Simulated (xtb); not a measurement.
Intended: C₄H₁₀O, charge +1, doublet, at a GFN2-xTB geometry (a state made from the parent by changing its charge; the spin is typed, not shown lowest), GFN2-xTB in xtb.

The xtb input:
```
$ xtb mol.xyz --gfn 2 --chrg 1 --uhf 1 --json

# file mol.xyz
16

C    -2.35982969   -0.03023635    0.13916635
C    -0.97011987    0.00027248   -0.40685575
C     0.09692071   -0.53950406    0.56070054
C     1.45683769   -0.39082859   -0.09074227
O     1.77147372    0.95186914   -0.13961120
H    -2.76897938   -1.04563552    0.20110872
H    -3.03834302    0.48591634   -0.54588573
H    -2.40990028    0.39659707    1.13937189
H    -0.62619785    1.03693804   -0.58850743
H    -0.93117855   -0.49041316   -1.38693177
H     0.07997256    0.02408467    1.49361956
H    -0.12117966   -1.58875650    0.77466880
H     1.48827799   -0.85532211   -1.09316915
H     2.20739124   -0.94983897    0.50690880
H     2.60549408    1.13325596   -0.59790727
```

Output, abridged:

```
########################################################################
[ERROR] Program stopped due to fatal error
-2- reading geometry input 'mol.xyz' failed
-1- Error: Atom number missmatch in xyz file
 --> mol.xyz:1:1-2
  |
1 | 16
  | ^^ found 15 atoms in input
  |
########################################################################
```

Problem. What went wrong, and how is it mended?

Solution. The first line of the XYZ file counts one atom too many. The program stops before any SCF cycle: `-1- Error: Atom number missmatch in xyz file`. Mend: give the true count.
```diff
 # file mol.xyz
-16
+15
```
The mended run converges to -17.21284 Eh.
